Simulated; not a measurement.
# Molecular dynamics of CH5FGe

Input file:

```yaml
crystal:
  periodic: [false, false, false]
  atoms:
    - { symbol: Ge, position_ang: [0.09768, -0.131481, -0.367762] }
    - { symbol: F, position_ang: [1.253573, 0.323868, 1.303371] }
    - { symbol: H, position_ang: [1.65716, -0.159392, 0.204665] }
    - { symbol: C, position_ang: [-0.895263, 1.544173, -0.686596] }
    - { symbol: H, position_ang: [-1.71693, 1.359349, -1.4085] }
    - { symbol: H, position_ang: [-1.347036, 1.874832, 0.271282] }
    - { symbol: H, position_ang: [-0.234514, 2.339099, -1.079194] }
    - { symbol: H, position_ang: [-0.985273, -1.110049, 0.228834] }
basis:
  gaussian: { orbitals: def2-SVP }
hamiltonian:
  xc: pbe
  dispersion: d4
md:
  timestep: 0.5
  n_steps: 200
  ensemble: nve
  temperature: 300.0
  initial_velocities: maxwell_boltzmann
  seed: 2222
```

Launched with:

```bash
$ dft run input.yaml --threads 2 --pin off --max-ram 3072MiB --backend cpu --events-out ev --progress --plain --runs-dir out
```

It starts at the highest image of a converged band. Of that band: Neighbouring images differ by up to 1.8 eV, so the band resolves the path poorly. A vibrational analysis at the climbing image gives one clearly imaginary mode, 1027i cm⁻¹: a first-order saddle point.

Output, in part (step lines, the closing report, with atoms numbered from 0):

```
md step     0: t =     0.00 fs  T =   300.0 K  F+E_penalty+E_count = -60329.34905875 eV  E_kin = 0.232668 eV  conserved = -60329.11639075 eV  (25 SCF iters)
md step     1: t =     0.50 fs  T =   290.1 K  F+E_penalty+E_count = -60329.34129234 eV  E_kin = 0.225012 eV  conserved = -60329.11628015 eV  (30 SCF iters)
md step     2: t =     1.00 fs  T =   263.4 K  F+E_penalty+E_count = -60329.32015150 eV  E_kin = 0.204267 eV  conserved = -60329.11588410 eV  (30 SCF iters)
md step     3: t =     1.50 fs  T =   227.8 K  F+E_penalty+E_count = -60329.29198405 eV  E_kin = 0.176663 eV  conserved = -60329.11532100 eV  (30 SCF iters)
md step     4: t =     2.00 fs  T =   194.5 K  F+E_penalty+E_count = -60329.26563939 eV  E_kin = 0.150835 eV  conserved = -60329.11480468 eV  (30 SCF iters)
md step     5: t =     2.50 fs  T =   173.6 K  F+E_penalty+E_count = -60329.24915652 eV  E_kin = 0.134602 eV  conserved = -60329.11455491 eV  (30 SCF iters)
md step     6: t =     3.00 fs  T =   169.9 K  F+E_penalty+E_count = -60329.24643805 eV  E_kin = 0.131767 eV  conserved = -60329.11467070 eV  (30 SCF iters)
md step     7: t =     3.50 fs  T =   181.4 K  F+E_penalty+E_count = -60329.25575762 eV  E_kin = 0.140689 eV  conserved = -60329.11506893 eV  (30 SCF iters)
[... lines left out ...]
Total energy: -60329.35623260 eV, -2217.0629488417 hartree
Atom 0 at    -0.031122    -0.271890    -0.578993 Å, force     0.176689     0.658605     0.400892 eV/Å
Atom 1 at     1.598671     0.741360     1.822131 Å, force     0.344167    -0.516436    -0.357048 eV/Å
Atom 2 at     2.335416     0.204430     1.561052 Å, force    -0.491250     0.376930     0.141443 eV/Å
Atom 3 at    -0.743860     1.647597    -0.419868 Å, force     0.574134     0.413049     0.931249 eV/Å
Atom 4 at    -1.214689     1.807337    -1.407024 Å, force    -0.437475     0.123891    -0.150795 eV/Å
Atom 5 at    -1.488187     1.728630     0.425883 Å, force     0.275222     0.041886    -0.731943 eV/Å
Atom 6 at     0.010354     2.510707    -0.301050 Å, force    -0.512083    -1.186992    -0.162100 eV/Å
Atom 7 at    -1.297184    -0.931407     0.202498 Å, force     0.070595     0.089067    -0.071699 eV/Å
Dipole moment:     0.305323    -0.028643    -0.001370 e Å
```

The steps, from the saved trajectory:

```tsv
time (fs)	T (K)	potential energy less start (eV)	conserved less start (meV/atom)
0	300	0.000	0.00
3	170	0.103	0.22
6	200	0.078	0.08
9	161	0.109	0.17
12	227	0.058	0.11
15	297	0.003	0.08
18	330	-0.022	0.19
21	516	-0.167	0.04
24	536	-0.181	0.21
27	661	-0.280	0.02
30	544	-0.187	0.21
33	605	-0.236	0.04
36	498	-0.152	0.19
39	518	-0.169	0.07
42	433	-0.102	0.17
45	456	-0.120	0.10
48	460	-0.124	0.07
51	379	-0.060	0.19
54	422	-0.094	0.08
57	361	-0.045	0.20
60	470	-0.132	0.00
63	347	-0.035	0.22
66	403	-0.080	0.04
69	320	-0.014	0.18
72	358	-0.044	0.09
75	293	0.006	0.15
78	289	0.010	0.11
81	325	-0.019	0.08
84	311	-0.007	0.17
87	346	-0.035	0.06
90	245	0.044	0.18
93	321	-0.016	0.03
96	267	0.027	0.20
99	344	-0.034	0.05
```

All steps were run. The conserved energy stayed within 0.25 meV per atom of its start (net change 0.1 meV per atom), so the integration is sound. A run of 0.1 ps of so small a system gives no equilibrium averages. The orbitals stay closed-shell, which can raise the energy where a bond breaks towards radicals; this wasn't checked here.

Between its relaxed ends the band would form F2–H3 and break Ge1–F2, Ge1–H3. These pairs go: F2–H3 1.27 → 0.95 Å, Ge1–F2 2.08 → 3.07 Å, Ge1–H3 1.66 → 3.23 Å. In the last frame they stand as after the step (other bonds may differ from the relaxed reactants and products). It ends as CH4Ge + FH. Pairs count as bonded within 1.25 times the sum of covalent radii (0.12 Å more for H–H).

Last frame:

```xyz
8
Properties=species:S:1:pos:R:3
Ge -0.031 -0.272 -0.579
F 1.599 0.741 1.822
H 2.335 0.204 1.561
C -0.744 1.648 -0.420
H -1.215 1.807 -1.407
H -1.488 1.729 0.426
H 0.010 2.511 -0.301
H -1.297 -0.931 0.203
```

Run time: 3 min on 2 threads of Arm Neoverse V2 (shared host), peak memory 0.12 GiB.
